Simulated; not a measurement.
Geometry optimisation of fac-Cr(NCMe)3(CO)3 (C₉H₉CrN₃O₃).

```yaml
crystal:
  periodic: [false, false, false]
  atoms:
    - {symbol: C, position_ang: [-0.728720, -0.739900, 2.401670]}
    - {symbol: C, position_ang: [-0.838210, -0.855310, 3.832620]}
    - {symbol: C, position_ang: [-0.778600, -0.770140, -2.516510]}
    - {symbol: C, position_ang: [2.408740, -0.734240, -0.736130]}
    - {symbol: C, position_ang: [3.839430, -0.852940, -0.845430]}
    - {symbol: C, position_ang: [-2.508910, -0.780510, -0.783110]}
    - {symbol: C, position_ang: [-0.744680, 2.408790, -0.729460]}
    - {symbol: C, position_ang: [-0.867600, 3.839060, -0.839160]}
    - {symbol: C, position_ang: [-0.776940, -2.508790, -0.789740]}
    - {symbol: Cr, position_ang: [-0.670840, -0.670730, -0.677680]}
    - {symbol: N, position_ang: [-0.658500, -0.663270, 1.250530]}
    - {symbol: N, position_ang: [1.257680, -0.658220, -0.663850]}
    - {symbol: N, position_ang: [-0.662120, 1.257980, -0.660650]}
    - {symbol: O, position_ang: [-0.977860, -0.967860, -3.639980]}
    - {symbol: O, position_ang: [-3.631930, -0.980450, -0.983000]}
    - {symbol: O, position_ang: [-0.978540, -3.631090, -0.992000]}
    - {symbol: H, position_ang: [-0.591470, -1.871720, 4.141180]}
    - {symbol: H, position_ang: [-1.858560, -0.629680, 4.144350]}
    - {symbol: H, position_ang: [-0.155030, -0.159560, 4.321130]}
    - {symbol: H, position_ang: [4.162350, -0.534520, -1.837150]}
    - {symbol: H, position_ang: [4.135760, -1.891490, -0.694300]}
    - {symbol: H, position_ang: [4.328790, -0.230810, -0.095170]}
    - {symbol: H, position_ang: [-1.892950, 4.138950, -0.620360]}
    - {symbol: H, position_ang: [-0.616010, 4.154950, -1.852130]}
    - {symbol: H, position_ang: [-0.195270, 4.331490, -0.135680]}
basis:
  gaussian: {orbitals: def2-SVP}
hamiltonian: {xc: r2scan, dispersion: d4}
scf: {lower_state_search: "off"}
output: {orbitals: {seedname: orbitals}}
relax: {f_tol: 0.03, max_steps: 70}
```

```sh
$ dft run in.yaml --threads 2 --pin off --events-out ev --progress --plain --max-ram 22528MiB --backend cuda --devices 0, --max-vram 18GiB
```

Output, abridged:

```
Functional definition: r2SCAN
mean field -48483.19208133 eV, -1781.7244459010 hartree, gradient 7.9e-6 eV, S^2 0.000000; 0 other end points of the search recorded, 0 dependent functions left out
relax step   1: F+E_penalty+E_count = -48483.44180808 eV  Δ(F+E_penalty+E_count) = +0.000e0 eV  max|allowed force component| = 1.019e0 eV/Å  Δτ_max = 0.0000 Å  (26 SCF iters, accepted)
mean field -48483.38089890 eV, -1781.7313848186 hartree, gradient 2.5e-6 eV, S^2 0.000000; 0 other end points of the search recorded, 0 dependent functions left out
relax step   2: F+E_penalty+E_count = -48483.62742185 eV  Δ(F+E_penalty+E_count) = -1.856e-1 eV  max|allowed force component| = 6.488e-1 eV/Å  Δτ_max = 0.0884 Å  (24 SCF iters, accepted)
mean field -48483.46437019 eV, -1781.7344523318 hartree, gradient 1.4e-6 eV, S^2 0.000000; 0 other end points of the search recorded, 0 dependent functions left out
relax step   3: F+E_penalty+E_count = -48483.70804621 eV  Δ(F+E_penalty+E_count) = -8.062e-2 eV  max|allowed force component| = 5.423e-1 eV/Å  Δτ_max = 0.0984 Å  (32 SCF iters, accepted)
mean field -48483.49572649 eV, -1781.7356046547 hartree, gradient 1.6e-6 eV, S^2 0.000000; 0 other end points of the search recorded, 0 dependent functions left out
relax step   4: F+E_penalty+E_count = -48483.74014637 eV  Δ(F+E_penalty+E_count) = -3.210e-2 eV  max|allowed force component| = 6.976e-2 eV/Å  Δτ_max = 0.1025 Å  (24 SCF iters, accepted)
mean field -48483.49576826 eV, -1781.7356061898 hartree, gradient 1.3e-6 eV, S^2 0.000000; 0 other end points of the search recorded, 0 dependent functions left out
relax step   5: F+E_penalty+E_count = -48483.74082495 eV  Δ(F+E_penalty+E_count) = -6.786e-4 eV  max|allowed force component| = 1.149e-1 eV/Å  Δτ_max = 0.0288 Å  (24 SCF iters, accepted)
mean field -48483.49677791 eV, -1781.7356432939 hartree, gradient 1.3e-6 eV, S^2 0.000000; 0 other end points of the search recorded, 0 dependent functions left out
relax step   6: F+E_penalty+E_count = -48483.74176909 eV  Δ(F+E_penalty+E_count) = -9.441e-4 eV  max|allowed force component| = 4.705e-3 eV/Å  Δτ_max = 0.0140 Å  (26 SCF iters, accepted)
Total energy: -48483.74179569 eV, -1781.7446475312 hartree
Atom 0 at    -0.754706    -0.764177     2.381941 Å, force     0.000081     0.000113     0.004105 eV/Å
Atom 1 at    -0.814065    -0.828539     3.828384 Å, force     0.000075     0.000128     0.000699 eV/Å
Atom 2 at    -0.793210    -0.787054    -2.626422 Å, force    -0.000229    -0.000398    -0.002622 eV/Å
Atom 3 at     2.386278    -0.755586    -0.760679 Å, force     0.003988    -0.000037     0.000298 eV/Å
Atom 4 at     3.832735    -0.819349    -0.820485 Å, force     0.000761     0.000434     0.000057 eV/Å
Atom 5 at    -2.622004    -0.795354    -0.796279 Å, force    -0.002889    -0.000361    -0.000309 eV/Å
Atom 6 at    -0.765335     2.386740    -0.753206 Å, force     0.000097     0.003987     0.000119 eV/Å
Atom 7 at    -0.832761     3.833120    -0.810872 Å, force     0.000319     0.000719     0.000184 eV/Å
Atom 8 at    -0.789551    -2.621546    -0.802114 Å, force    -0.000485    -0.002842    -0.000320 eV/Å
Atom 9 at    -0.787837    -0.787395    -0.792215 Å, force    -0.001859    -0.001811    -0.001480 eV/Å
Atom 10 at    -0.743908    -0.749533     1.217361 Å, force    -0.000111    -0.000055    -0.004705 eV/Å
Atom 11 at     1.221682    -0.742579    -0.749445 Å, force    -0.004432    -0.000018    -0.000041 eV/Å
Atom 12 at    -0.749202     1.222163    -0.744107 Å, force     0.000089    -0.004543    -0.000012 eV/Å
Atom 13 at    -0.803299    -0.793457    -3.790497 Å, force    -0.000898    -0.000928     0.002733 eV/Å
Atom 14 at    -3.786054    -0.807083    -0.805604 Å, force     0.002973    -0.000984    -0.000950 eV/Å
Atom 15 at    -0.797197    -3.785597    -0.815253 Å, force    -0.001084     0.002950    -0.000839 eV/Å
Atom 16 at    -0.555659    -1.840754     4.177748 Å, force     0.000548     0.000470     0.000532 eV/Å
Atom 17 at    -1.830100    -0.590292     4.180981 Å, force     0.000463     0.000585     0.000561 eV/Å
Atom 18 at    -0.111482    -0.113644     4.283968 Å, force     0.000648     0.000653    -0.001338 eV/Å
Atom 19 at     4.190578    -0.494003    -1.810158 Å, force     0.000312     0.000630     0.000383 eV/Å
Atom 20 at     4.177204    -1.851848    -0.650867 Å, force     0.000691     0.000783     0.000637 eV/Å
Atom 21 at     4.287956    -0.171065    -0.055801 Å, force    -0.001389     0.001036     0.000496 eV/Å
Atom 22 at    -1.852683     4.178314    -0.578391 Å, force     0.000694     0.000555     0.000619 eV/Å
Atom 23 at    -0.569103     4.189094    -1.819420 Å, force     0.000721     0.000416     0.000520 eV/Å
Atom 24 at    -0.138267     4.289414    -0.088577 Å, force     0.000913    -0.001482     0.000673 eV/Å
Dipole moment:     1.377080     1.376694     1.383974 e Å
Checks for a lower state left out: stability, starts, cluster_reference, orbital_swaps, neighbouring_geometries, increment
```

Hardware: 2 threads of AMD EPYC 7R13 on a shared host and a share (18 GiB) of an NVIDIA H100 80GB HBM3. Wall time 27 s, peak host memory 1 GiB.

The restricted singlet is unstable towards broken spin symmetry in Hartree–Fock (as tested in another run); at r2SCAN-D4/def2-SVP this wasn't settled.
